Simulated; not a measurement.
Program: an electronic-structure code.

Input file:

```yaml
crystal:
  lattice:
    - [6.36, 0.0, 0.0]
    - [-3.18, 5.507922, 0.0]
    - [0.0, 0.0, 16.15]
  atoms:
    - { symbol: Mo, position: [-0.00163203, 0.00342483, 0.16114701] }
    - { symbol: S, position: [0.33077875, 0.15867869, 0.26427862] }
    - { symbol: S, position: [0.3356602, 0.1684597, 0.0655168] }
    - { symbol: Mo, position: [-0.00124775, 0.49398004, 0.16125249] }
    - { symbol: S, position: [0.33104809, 0.67054553, 0.26436755] }
    - { symbol: S, position: [0.33587155, 0.66563366, 0.06552701] }
    - { symbol: Mo, position: [0.50718274, 0.00272735, 0.16133928] }
    - { symbol: S, position: [0.83464773, 0.16673601, 0.25878138] }
    - { symbol: S, position: [0.83438903, 0.1667684, 0.06290136] }
    - { symbol: Mo, position: [0.50172093, 0.50004826, 0.16130407] }
    - { symbol: S, position: [0.8427344, 0.67072346, 0.26400373] }
    - { symbol: S, position: [0.8334749, 0.66606471, 0.065488] }
    - { symbol: Mo, position: [0.50192396, 0.49991645, 0.34006759] }
basis:
  ecutwfc: 420.0
kpoints:
  mp_grid: { grid: [3, 3, 1] }
hamiltonian:
  xc: pbe
scf:
  occupations: { method: gaussian, width: 0.05 }
  lower_state_search: "off"
  max_iter: 64
neb:
  images: 3
  f_tol: 0.05
  max_iterations: 8
  order_check: false
  max_displacement: 1.0
  optimiser: fire
  final_atoms:
    - { symbol: Mo, position: [-0.00124777, -0.00602, 0.16125249] }
    - { symbol: S, position: [0.33104807, 0.17054549, 0.26436755] }
    - { symbol: S, position: [0.33587153, 0.16563362, 0.06552701] }
    - { symbol: Mo, position: [-0.00163205, 0.50342479, 0.16114701] }
    - { symbol: S, position: [0.33077873, 0.65867865, 0.26427862] }
    - { symbol: S, position: [0.33566018, 0.66845966, 0.0655168] }
    - { symbol: Mo, position: [0.50172091, 4.822e-05, 0.16130407] }
    - { symbol: S, position: [0.84273438, 0.17072342, 0.26400373] }
    - { symbol: S, position: [0.83347488, 0.16606467, 0.065488] }
    - { symbol: Mo, position: [0.50718272, 0.50272731, 0.16133928] }
    - { symbol: S, position: [0.83464771, 0.66673597, 0.25878138] }
    - { symbol: S, position: [0.83438901, 0.66676836, 0.06290136] }
    - { symbol: Mo, position: [0.50192394, 0.99991641, 0.34006759] }
  n_images: 5
```

Launched with:

```bash
$ dft run input.yaml --threads 2 --pin off --max-ram 5120MiB --backend cpu --events-out ev --progress --plain --runs-dir out
```

Q: What happens when this is run?

A: The program refused the input.

```
Error: YAML parse error: error: line 51 column 3: unknown field `n_images`, expected one of images, spring, climbing, order_check, relax_end_points, f_tol, exx_force_gate, max_iterations, max_displacement, density_extrapolation, optimiser, initial_path, freeze_fraction, magnetization_jump, magnetization_bend, levels_near_fermi, parallel_images, constraints, final_atoms
  --> <input>:51:3
   |
49 |     - { symbol: S, position: [0.83438901, 0.66676836, 0.06290136] }
50 |     - { symbol: Mo, position: [0.50192394, 0.99991641, 0.34006759] …
51 |   n_images: 5
   |   ^ unknown field `n_images`, expected one of images, spring, climbing, order_check, relax_end_points, f_tol, exx_force_gate, max_iterations, max_displacement, density_extrapolation, optimiser, initial_path, freeze_fraction, magnetization_jump, magnetization_bend, levels_near_fermi, parallel_images, constraints, final_atoms
52 | checkpoint: { write: ck, compress: false, write_wavefunctions: fals…
```

The PBE path search behind this (13 atoms in its input) lasted 0.03 s of wall time on 2 threads of Intel Xeon Platinum 8488C (Sapphire Rapids). The host was shared with other jobs. The program was a development build.
